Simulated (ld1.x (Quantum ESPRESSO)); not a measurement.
## Cm: TM pseudisation with LDA (PZ), fully relativistic reference atom.

ld1.x (Quantum ESPRESSO) 7.5 input, shortened:

```
&input
   title='Cm', zed=96., rel=2, dft='PZ', iswitch=3,
   config='[Rn] 5f7 6d1 7s1.5 7p0.5', rel_dist='average'
 /
 &inputp
   pseudotype=2, tm=.true., lloc=2,
   nlcc=.false.
 /
4
6S  1  0   2.00   0.00  2.45  2.45  0.0
6P  2  1   6.00   0.00  1.65  1.65  0.0
5F  4  3   7.00   0.00  1.10  1.10  0.0
6D  3  2   1.00   0.00  3.65  3.65  0.0
 &test
   configts(1)='5f7 6s2 6p6 6d1 7s1.5 7p0.5'
 /
```

Open shells are filled in proportion to 2j + 1 (rel_dist='average').

Occupied shells without a wave of their own: 7p, 7s. They enter only through the test configuration that unscreens the potential.

All-electron outer shells of the reference configuration (LDA (PZ), scalar-relativistic, ld1.x):

```
shell  level (eV)  outermost node (bohr)  outermost maximum (bohr)
   5p     -248.23                   0.38                      0.65
   5d     -121.84                   0.40                      0.73
   6s      -57.10                   0.71                      1.23
   6p      -26.91                   0.82                      1.49
   5f       -7.73                   0.40                      0.91
   7s       -5.24                   1.60                      3.19
   6d       -2.81                   0.98                      2.25
   7p       -1.58                   2.05                      4.70
```

Question: Does the generator finish with these settings?

Answer: No. ld1.x (Quantum ESPRESSO) 7.5 stopped with "run_pseudo: Errors in PS-KS equation": the pseudo-atom solver did not find the valence states with the expected number of nodes, which is the usual sign of a ghost state. Before that it printed "Warning: n=4, l=3 expected 0 nodes, found 1".

The calculation behind this lasted 1.8 s of wall time on one thread (processor not recorded).
